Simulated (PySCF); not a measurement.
Point-charge models of Cu(hfac)(C2Me2), `C[C]1#[C](C)->[Cu]<-12[O]C(=CC(=[O]->2)C(F)(F)F)C(F)(F)F` against its computed dipole.

Coordinates (PBE0-D3(BJ)/def2-SVP, Å) and charges (e) from the PBE0/pcSseg-1 (pcSseg-2 on Cu) density (PySCF):

```json
{"atom": "Cu1", "x": "-0.530", "y": "-0.706", "z": "0.103", "Mulliken": "+0.5205", "IAO": "+0.8735", "Hirshfeld": "+0.3502", "ESP-fitted": "+0.4905"}
{"atom": "O2", "x": "1.252", "y": "-0.410", "z": "-0.687", "Mulliken": "-0.5621", "IAO": "-0.5448", "Hirshfeld": "-0.2405", "ESP-fitted": "-0.5161"}
{"atom": "C3", "x": "1.786", "y": "0.719", "z": "-0.722", "Mulliken": "+0.2453", "IAO": "+0.2880", "Hirshfeld": "+0.0908", "ESP-fitted": "+0.6202"}
{"atom": "C4", "x": "3.196", "y": "0.766", "z": "-1.341", "Mulliken": "+0.8297", "IAO": "+0.7832", "Hirshfeld": "+0.2512", "ESP-fitted": "+0.5076"}
{"atom": "F5", "x": "3.541", "y": "-0.406", "z": "-1.847", "Mulliken": "-0.2496", "IAO": "-0.2605", "Hirshfeld": "-0.0849", "ESP-fitted": "-0.1917"}
{"atom": "F6", "x": "4.097", "y": "1.104", "z": "-0.414", "Mulliken": "-0.2658", "IAO": "-0.2768", "Hirshfeld": "-0.0920", "ESP-fitted": "-0.1869"}
{"atom": "F7", "x": "3.257", "y": "1.679", "z": "-2.312", "Mulliken": "-0.2651", "IAO": "-0.2773", "Hirshfeld": "-0.0885", "ESP-fitted": "-0.1852"}
{"atom": "C8", "x": "1.278", "y": "1.941", "z": "-0.263", "Mulliken": "-0.2726", "IAO": "-0.3638", "Hirshfeld": "-0.1516", "ESP-fitted": "-0.9251"}
{"atom": "C9", "x": "0.028", "y": "2.065", "z": "0.359", "Mulliken": "+0.2460", "IAO": "+0.2877", "Hirshfeld": "+0.0909", "ESP-fitted": "+0.6478"}
{"atom": "C10", "x": "-0.358", "y": "3.483", "z": "0.819", "Mulliken": "+0.8298", "IAO": "+0.7835", "Hirshfeld": "+0.2513", "ESP-fitted": "+0.4746"}
{"atom": "F11", "x": "-1.589", "y": "3.517", "z": "1.297", "Mulliken": "-0.2488", "IAO": "-0.2599", "Hirshfeld": "-0.0844", "ESP-fitted": "-0.1839"}
{"atom": "F12", "x": "-0.277", "y": "4.349", "z": "-0.195", "Mulliken": "-0.2653", "IAO": "-0.2775", "Hirshfeld": "-0.0890", "ESP-fitted": "-0.1786"}
{"atom": "F13", "x": "0.477", "y": "3.903", "z": "1.773", "Mulliken": "-0.2661", "IAO": "-0.2770", "Hirshfeld": "-0.0919", "ESP-fitted": "-0.1807"}
{"atom": "O14", "x": "-0.813", "y": "1.173", "z": "0.604", "Mulliken": "-0.5644", "IAO": "-0.5417", "Hirshfeld": "-0.2418", "ESP-fitted": "-0.5263"}
{"atom": "H15", "x": "1.882", "y": "2.838", "z": "-0.394", "Mulliken": "+0.1310", "IAO": "+0.1731", "Hirshfeld": "+0.0336", "ESP-fitted": "+0.2548"}
{"atom": "C16", "x": "-1.081", "y": "-2.605", "z": "0.002", "Mulliken": "-0.2175", "IAO": "-0.1546", "Hirshfeld": "-0.0530", "ESP-fitted": "-0.0138"}
{"atom": "C17", "x": "-0.254", "y": "-3.646", "z": "-0.614", "Mulliken": "-0.1657", "IAO": "-0.4203", "Hirshfeld": "-0.0908", "ESP-fitted": "-0.4898"}
{"atom": "C18", "x": "-1.991", "y": "-1.971", "z": "0.573", "Mulliken": "-0.2297", "IAO": "-0.1566", "Hirshfeld": "-0.0534", "ESP-fitted": "-0.0340"}
{"atom": "C19", "x": "-3.231", "y": "-1.594", "z": "1.256", "Mulliken": "-0.1684", "IAO": "-0.4204", "Hirshfeld": "-0.0908", "ESP-fitted": "-0.4567"}
{"atom": "H20", "x": "0.736", "y": "-3.695", "z": "-0.139", "Mulliken": "+0.1605", "IAO": "+0.1770", "Hirshfeld": "+0.0649", "ESP-fitted": "+0.1760"}
{"atom": "H21", "x": "-0.741", "y": "-4.629", "z": "-0.519", "Mulliken": "+0.1502", "IAO": "+0.1685", "Hirshfeld": "+0.0623", "ESP-fitted": "+0.1980"}
{"atom": "H22", "x": "-0.093", "y": "-3.436", "z": "-1.682", "Mulliken": "+0.1596", "IAO": "+0.1765", "Hirshfeld": "+0.0650", "ESP-fitted": "+0.1749"}
{"atom": "H23", "x": "-3.897", "y": "-2.466", "z": "1.348", "Mulliken": "+0.1499", "IAO": "+0.1686", "Hirshfeld": "+0.0622", "ESP-fitted": "+0.1893"}
{"atom": "H24", "x": "-3.762", "y": "-0.804", "z": "0.704", "Mulliken": "+0.1596", "IAO": "+0.1761", "Hirshfeld": "+0.0650", "ESP-fitted": "+0.1664"}
{"atom": "H25", "x": "-3.023", "y": "-1.206", "z": "2.264", "Mulliken": "+0.1589", "IAO": "+0.1757", "Hirshfeld": "+0.0651", "ESP-fitted": "+0.1690"}
```

Question: Form Σ q r in debye for every column and set it beside the full dipole.

Answer: The full density gives (-2.92, -4.35, 0.46) D, 5.26 D in size; dipole vectors point from the negative to the positive end.

| scheme | μx | μy | μz | size (D) | share of the full size (%) | angle to the full dipole (°) |
| --- | --- | --- | --- | --- | --- | --- |
| Mulliken | -3.41 | -5.21 | 0.49 | 6.25 | 119 | 1 |
| IAO | -2.96 | -4.21 | 0.45 | 5.17 | 98 | 1 |
| Hirshfeld | -2.89 | -4.25 | 0.48 | 5.16 | 98 | 0 |
| ESP-fitted | -2.97 | -4.43 | 0.48 | 5.36 | 102 | 0 |

Question: Which set comes closest?

Answer: Length of the difference vector: Hirshfeld 0.10 D, ESP-fitted 0.10 D, IAO 0.14 D, Mulliken 1.00 D. Closest: Hirshfeld and ESP-fitted. The schemes that divide the density aren't constrained to reproduce the dipole.

Question: What is left for the Hirshfeld atoms' own dipoles?

Answer: The Hirshfeld atoms' densities add up to the full density, so μ = Σ q r + Σ (atomic dipoles). The atomic dipoles sum to (-2.92, -4.35, 0.46) − (-2.89, -4.25, 0.48) = (-0.03, -0.10, -0.02) D, 0.10 D in size.

Question: With the origin at the mean of the coordinates, (-0.004, -0.001, -0.001) Å, which are the largest single terms, by size, of the Hirshfeld dipole along the direction of the full one?

Answer: C10 -3.15, C4 -3.05, C8 +1.70, Cu1 +1.49, F12 +1.48 D; all 25 atoms together +5.16 D. The single terms depend on the origin, their sum doesn't.

Question: Give the size of the full dipole in other units.

Answer: 5.26 D = 2.068 au = 1.094 e·Å = 17.53 × 10⁻³⁰ C·m.

Geometry: PBE0-D3(BJ)/def2-SVP; no solvent, vibrations or thermal averaging.

These values come from a run that also computed NMR shieldings. The run took 3.3 min wall, 7.2 min CPU (with the writing of density and orbital grids) on 2 threads, Intel Xeon Platinum 8488C (x86_64), no GPU, on a shared host, and the process peaked at 3.2 GiB of memory.
